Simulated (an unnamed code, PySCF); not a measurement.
C3H7BO2, SMILES OCB1CCO1. Atoms are numbered in the order given.

```xyz
13

O      2.2618     0.5661     0.5787
C      1.5629    -0.2487    -0.3470
B      0.0061    -0.2352    -0.1806
C     -1.3014    -0.9384    -0.7575
C     -1.9543     0.0849     0.1974
O     -0.6715     0.6316     0.6381
H      1.6826     1.3019     0.8167
H      1.7974     0.0249    -1.4034
H      1.9350    -1.2864    -0.2477
H     -1.5247    -0.7951    -1.8249
H     -1.4652    -1.9941    -0.4956
H     -2.5039    -0.3327     1.0555
H     -2.5601     0.8728    -0.2773
```
Charge 0, spin multiplicity 1.

The structure is a stationary point at B3LYP-D3(BJ)/def2-SVP. The structure was generated by enumeration, and PubChem lists no compound with its InChIKey, so it may never have been made. The values are those of a single conformer.

Two levels are set side by side: PBE-D3(BJ)/def2-SVP (unnamed code) and B3LYP-D3(BJ)/def2-SVP (unnamed code). Each level has its own optimised geometry; the coordinates shown are those of the second. Frequencies come from the Hessian of PySCF at each geometry. Differences are taken from unrounded values.

```json
[
 {"quantity": "mean bond length (Å)", "B3LYP-D3(BJ)": "1.273"},
 {"quantity": "bond O1–C2 (Å)", "B3LYP-D3(BJ)": "1.417"},
 {"quantity": "bond C2–B3 (Å)", "B3LYP-D3(BJ)": "1.566"},
 {"quantity": "bond B3–C4 (Å)", "B3LYP-D3(BJ)": "1.593"},
 {"quantity": "bond B3–O6 (Å)", "B3LYP-D3(BJ)": "1.371"},
 {"quantity": "bond C4–C5 (Å)", "B3LYP-D3(BJ)": "1.544"},
 {"quantity": "bond C5–O6 (Å)", "B3LYP-D3(BJ)": "1.462"},
 {"quantity": "bond O1–H7 (Å)", "B3LYP-D3(BJ)": "0.966"},
 {"quantity": "bond C2–H8 (Å)", "B3LYP-D3(BJ)": "1.116"},
 {"quantity": "bond C2–H9 (Å)", "B3LYP-D3(BJ)": "1.107"},
 {"quantity": "bond C4–H10 (Å)", "B3LYP-D3(BJ)": "1.100"},
 {"quantity": "bond C4–H11 (Å)", "B3LYP-D3(BJ)": "1.100"},
 {"quantity": "bond C5–H12 (Å)", "B3LYP-D3(BJ)": "1.101"},
 {"quantity": "bond C5–H13 (Å)", "B3LYP-D3(BJ)": "1.101"},
 {"quantity": "highest harmonic wavenumber (cm⁻¹)", "B3LYP-D3(BJ)": "3810"},
 {"quantity": "mean harmonic wavenumber (cm⁻¹)", "B3LYP-D3(BJ)": "1393"},
 {"quantity": "zero-point energy (kcal/mol)", "B3LYP-D3(BJ)": "65.74"}
]
```

### Question
What does PBE-D3(BJ) give, and how far is it from B3LYP-D3(BJ)? (An estimate is asked for; the answer gives what the named calculation found.)

### Answer

```csv
quantity,PBE-D3(BJ),PBE-D3(BJ) minus B3LYP-D3(BJ)
mean bond length (Å),1.280,0.007
bond O1–C2 (Å),1.421,0.004
bond C2–B3 (Å),1.569,0.003
bond B3–C4 (Å),1.595,0.002
bond B3–O6 (Å),1.384,0.013
bond C4–C5 (Å),1.544,-0.001
bond C5–O6 (Å),1.470,0.007
bond O1–H7 (Å),0.975,0.009
bond C2–H8 (Å),1.126,0.010
bond C2–H9 (Å),1.116,0.009
bond C4–H10 (Å),1.107,0.007
bond C4–H11 (Å),1.107,0.007
bond C5–H12 (Å),1.110,0.009
bond C5–H13 (Å),1.110,0.009
highest harmonic wavenumber (cm⁻¹),3695,-115
mean harmonic wavenumber (cm⁻¹),1354,-39
zero-point energy (kcal/mol),63.89,-1.84
```

Exact exchange shortens and stiffens bonds; PBE has none. Differences between two approximate levels are no errors against the true value.
